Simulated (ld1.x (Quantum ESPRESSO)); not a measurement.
Values are calculated unless marked as measured or tabulated.
# Hardness and transferability of assorted potentials

Generated with ld1.x 7.5 (TM, RRKJ, ultrasoft, PAW), atompaw 4.2 or ONCVPSP 4.0.1. The cutoff is in Ry: for ld1.x and atompaw files where the sum of valence levels is converged to 10 mRy in a Bessel basis, for ONCV files where the hardest occupied wave has 1 mHa per electron of residual kinetic energy. The error is the largest all-electron minus pseudo excitation energy over each file’s own four to seven test configurations (ionisations up to +4, promotions, holes and added fractions of an electron), all of which were solved. The labels leave out finer settings (local radius, basis sizes, second energies), which also bear on the numbers. Spin-polarised tests are not counted. The rows are a selection from randomly drawn settings: files with unsolved tests, undetermined cutoffs or missed reference levels are left out.

A true bound ghost makes a file unfit for plane-wave use even where its test errors are small: the radial tests pick states by their node count and pass the ghost by.

```tsv
element	potential	cutoff (Ry)	largest error (meV)	bound ghosts
P	ultrasoft, PBEsol, scalar-relativistic, rc 1.50/1.75 (sp), local smoothed, core correction yes, reference 3s2 3p3	15	+6.7	none
Ba	TM, PBEsol, scalar-relativistic, rc 4.20/3.45/4.20 (spd), local d, core correction yes, reference 5d0 6s1.5 6p0.5	6	+219	s, p
```

**Question.** Fill in the row for Zn: TM semilocal, PBEsol, non-relativistic, rc 2.06/2.50 (sp), local s, core correction no, reference 4s1.5 4p0.5.

**Answer.** cutoff 10 Ry, largest error +98 meV, bound ghosts: none.

**Question.** Fill in the row for Se: TM, Wu–Cohen, scalar-relativistic, rc 1.20/1.85 (sp), local p, core correction yes, reference 4s1.5 4p4.5.

**Answer.** cutoff 60 Ry, largest error -155 meV, bound ghosts: none.

**Question.** Fill in the row for At: TM, revPBE, scalar-relativistic, rc 1.85/1.90/1.95 (spd), local p, core correction no, reference 6s1 6p6.

**Answer.** cutoff 35 Ry, largest error -239 meV, bound ghosts: d.

Run times: 5 timed runs behind this took 1.5 to 1.9 s of wall time each (median 1.6 s), on one thread (processor not recorded).
